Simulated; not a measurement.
The gradient vanishes at this geometry of [SiHF]+.

```xyz
3

Si     0.0033     0.0043     0.5692
H     -0.8036    -1.0141    -0.2509
F      0.8003     1.0099    -0.3183
```
Charge +1, spin multiplicity 2.

Task: Is this stationary point a minimum or a saddle point for PBE/def2-TZVP, unrestricted? Give the evidence from the Hessian.

Result: Minimum. Modes (cm⁻¹): 623, 978, 1863. At this point <S²> = 0.75.
